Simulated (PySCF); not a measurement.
Ra(NC)2: from a saddle point downhill

PySCF 2.14.0, RKS PBE, Ra CRENBL with ECP78, N def2-SVP, C def2-SVP; non-relativistic Hamiltonian with scalar-relativistic core potentials where named; density fitting; no spin-orbit coupling. Relaxed within the symmetry of its start, the geometry (D∞h) is

```xyz
5

Ra    0.0000    0.0000    0.0000
N     0.0000    0.0000    2.6448
C     0.0000    0.0000    3.8388
N     0.0000    0.0000   -2.6448
C     0.0000    0.0000   -3.8388
```

and its lowest harmonic modes are -92, -92, -35, -35, -17, -17 cm⁻¹ (negative: unstable). It was moved along the lowest mode and relaxed again, within the group C2v that the move left.

Question: Where does it end, and how much lower?

Answer: In C2v, 0.253 eV lower, after 11 steps:
```xyz
5

Ra   -0.9517    0.0225    0.0000
N     0.3671   -0.0087    2.2139
C     0.3056   -0.0072    3.4065
N     0.3671   -0.0087   -2.2139
C     0.3056   -0.0072   -3.4065
```

Question: How do the contacts change?

Answer: 
```tsv
contact	saddle (Å)	end (Å)
Ra1–N2 (NC)	2.645	2.577
Ra1–N4 (NC)	2.645	2.577
```


No frequency check is given for the end, and other unstable modes may remain.

State: singlet.

Run times: 4 timed runs behind this (inputs of 5 atoms) needed 12 to 28 s of wall time each, on 2 threads of Arm Neoverse V1. The hosts were shared with other jobs.
